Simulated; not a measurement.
`[CH3][Al]([NH2])[AlH2]` + `BC[SiH2]F` → `[BH2][Al]([CH3])[NH2]` + `F[SiH2][CH2][AlH2]`  (redistribution)

Gas-phase electronic energies from the program, PBE0-D4/def2-TZVP geometries. CCSD(T)/CBS adds triple-zeta CCSD(T) − MP2 to the extrapolated MP2 energy (def2 sets, frozen cores). One conformer a species, not always the lowest.

| species | CCSD(T)/CBS(def2) energy (Eh) |
| --- | --- |
| `[CH3][Al]([NH2])[AlH2]` | -581.02251 |
| `BC[SiH2]F` | -455.38132 |
| `[BH2][Al]([CH3])[NH2]` | -363.78148 |
| `F[SiH2][CH2][AlH2]` | -672.60811 |

Problem. Work out ΔE.

Solution. ΔE = (-363.78148) + (-672.60811) − (-581.02251) − (-455.38132) = 0.01424 Eh = +37.4 kJ/mol.

Problem. What do rigid-rotor, harmonic-oscillator terms from PBE0-D4/def2-TZVP frequencies (298.15 K, 1 bar) make of the CCSD(T)/CBS value? (Estimate.)

Solution. Computed: ΔZPE = -5.7 kJ/mol, ΔH = +32.1 kJ/mol, ΔS = -3 J/(mol·K), ΔG = +32.9 kJ/mol. Modes under 50 cm⁻¹ make the entropy rough.

Largest T1 diagnostic among the species: 0.011.

Leaving LDA and LC-ωPBE aside and taking each functional with its dispersion term where it has one, the values, not all of them listed here, spread over 16.5 kJ/mol, from ωB97M-V to PBE-D4. LDA lies +3.6 kJ/mol from PBE without D4.

Wall times of runs on species here (10 to 11 atoms): PBE0-D4/def2-TZVP relaxation (4 runs), 22 to 53 s each; PBE0-D4/def2-TZVP vibrational analysis (4 runs), 1.7 to 2.9 min each. They ran on 2 threads of various Arm Neoverse and Intel Xeon processors. The hosts were shared, and the program was a development build.
